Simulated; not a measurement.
Cost and result up the ladder for Ti(NMeEt)Cl3 (C3H8Cl3NTi) (16 atoms). The state is a singlet with charge 0. Geometry: PBE0-D4/def2-SVP.

| atom | x (Å) | y (Å) | z (Å) |
| --- | --- | --- | --- |
| Ti1 | -1.643 | 0.902 | -0.826 |
| N2 | -0.122 | -0.012 | -0.447 |
| C3 | -0.231 | -1.427 | -0.723 |
| C4 | 1.124 | 0.456 | 0.131 |
| C5 | 1.251 | 0.144 | 1.615 |
| H6 | 0.544 | -1.743 | -1.445 |
| H7 | -0.136 | -2.030 | 0.197 |
| H8 | -1.211 | -1.664 | -1.169 |
| H9 | 1.959 | 0.001 | -0.433 |
| H10 | 1.189 | 1.542 | -0.027 |
| H11 | 2.215 | 0.512 | 1.998 |
| H12 | 0.446 | 0.634 | 2.182 |
| H13 | 1.204 | -0.937 | 1.816 |
| Cl14 | -3.240 | 0.008 | 0.392 |
| Cl15 | -2.066 | 0.622 | -2.966 |
| Cl16 | -1.284 | 2.991 | -0.294 |

The program on 4 threads of Arm Neoverse V2 on a shared host. Times are rough, and most runs start from the orbitals of an earlier one. PBE0-D4/def2-TZVPD serves as the yardstick here, not as an exact answer. Differences are given only for rows in sets of like size (and for xTB, whose basis is part of the method), since another set adds its own error. Binding counts from free atoms at the same level (Ti triplet, N quartet, C triplet, H doublet, Cl doublet; other spins of the atoms weren't run), without zero-point energy or a counterpoise term.

The 6-31G sets use Cartesian d functions. B3LYP takes the VWN-RPA correlation. Correlated methods freeze 24 core orbitals; core or outer-core shells of Ti are correlated, in sets that lack core-valence functions. The rows differ in basis, and correlated rows in double-zeta sets carry the largest basis error.

Correlated methods converge slowly with the basis, most of all in double-zeta sets.

| level | functions | binding energy per atom (eV) | difference from PBE0-D4/def2-TZVPD (eV) | remarks |
| --- | --- | --- | --- | --- |
| CCSD(T)/def2-SVP | 181 | 3.78 | – | – |
| B97M-V/def2-TZVP | 328 | 4.01 | 0.01 | – |
| PBE-D4/def2-SVP | 181 | 4.17 | – | – |
| PBE0-D4/def2-SVP | 181 | 4.03 | – | – |
| HF/6-31G | 120 | 2.59 | – | – |
| B3LYP-D4/6-31G | 120 | 3.89 | – | – |
| MP2/def2-TZVP | 328 | 3.93 | -0.06 | test for broken spin undecided |
| PBE0-D4/def2-TZVPD | 406 | 3.99 | 0.00 | – |
| HF/STO-3G | 73 | 3.96 | – | – |
| PBE0-D4/def2-TZVP | 328 | 3.99 | 0.00 | – |

(1) Estimate how long each takes.

Answers

(1) HF/STO-3G 0.55 s; HF/6-31G 1.8 s; B3LYP-D4/6-31G 3.8 s; PBE-D4/def2-SVP 4 s; PBE0-D4/def2-SVP 6 s; PBE0-D4/def2-TZVP 16 s; MP2/def2-TZVP 16 s; PBE0-D4/def2-TZVPD 24 s; B97M-V/def2-TZVP 34 s; CCSD(T)/def2-SVP 2.6 min. On shared hardware such times vary by a factor of up to 3.
